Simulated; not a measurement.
Molecule: LaO$_{2}$, charge 0, multiplicity 2. The spin state was set by rule; other spins were not relaxed. 
Structure (B3LYP-D3(BJ)/def2-TZVP minimum search):
```xyz
3

La     0.1121    -0.1038     0.1394
O      1.0615     0.5335    -1.5498
O     -1.8604     0.2063     0.5563
```
Charge 0, spin multiplicity 2.

Quantity: vertical ionisation energy (to the triplet state of charge +1; each state is the SCF solution reached for its spin; the UHF <S^2> is 1.08 for the doublet (pure: 0.75); for the triplet T1 is 0.056; for the doublet the Hartree-Fock reference is unstable and T1 is 0.071), in eV. Valence correlation only, unless marked. Open shells are spin-unrestricted. Spin-orbit coupling is left out. Frozen are the shells of the preceding noble gas and the d and f shells that filled before the atom's block. In def2 rows, elements after Kr have scalar-relativistic effective core potentials. 

| level | program | vertical ionisation energy (eV) |
|---|---|---|
| r2SCAN/def2-TZVPD | unnamed code | 8.65 |
| BHLYP/def2-TZVPD | unnamed code | (withheld) |
| wB97X-V/def2-TZVPD | unnamed code | 8.27 |
| B2PLYP/def2-TZVPD | unnamed code | 8.83 |
| CCSD/def2-TZVPPD | unnamed code | 8.17 |

**Question.** What belongs in the gaps?

**Answer.** 
- BHLYP/def2-TZVPD, vertical ionisation energy (eV): 7.87
